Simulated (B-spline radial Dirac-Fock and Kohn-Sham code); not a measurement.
Magnetic form factor of the 5f shell of Cm³⁺

System: curium as Cm³⁺, configuration 1s2 2s2 2p6 3s2 3p6 3d10 4s2 4p6 4d10 4f14 5s2 5p6 5d10 5f6 6s2 6p6 6d1 (not the ground configuration).

Calculated with an atomic code on a B-spline grid, using configuration-average Dirac-Fock orbitals. ⟨j_K⟩ is the integral of the 5f radial density with the spherical Bessel function j_K(4πsr), s = sin θ/λ.

```csv
s (Å⁻¹),⟨j0⟩,⟨j2⟩,⟨j4⟩,⟨j6⟩
0,1.0000,0.0000,0.0000,0.0000
0.03,0.9896,0.0041,0.0000,0.0000
0.04,0.9817,0.0073,0.0000,0.0000
0.05,0.9715,0.0113,0.0001,0.0000
0.07,0.9450,0.0217,0.0002,0.0000
0.08,0.9289,0.0279,0.0004,0.0000
0.1,0.8914,0.0422,0.0009,0.0000
0.13,0.8241,0.0671,0.0023,0.0001
0.16,0.7472,0.0942,0.0049,0.0002
0.2,0.6363,0.1303,0.0105,0.0006
0.25,0.4963,0.1698,0.0209,0.0019
0.31,0.3426,0.2027,0.0377,0.0050
0.38,0.1978,0.2180,0.0597,0.0112
0.48,0.0626,0.2033,0.0879,0.0241
0.6,-0.0100,0.1544,0.1075,0.0418
0.75,-0.0229,0.0864,0.1074,0.0598
0.93,-0.0012,0.0286,0.0843,0.0686
1.16,0.0220,-0.0016,0.0465,0.0616
1.45,0.0251,-0.0022,0.0133,0.0398
```

Radial moments of the shell: ⟨r²⟩ = 1.572, ⟨r⁴⟩ = 4.682, ⟨r⁶⟩ = 24.64 in powers of bohr.
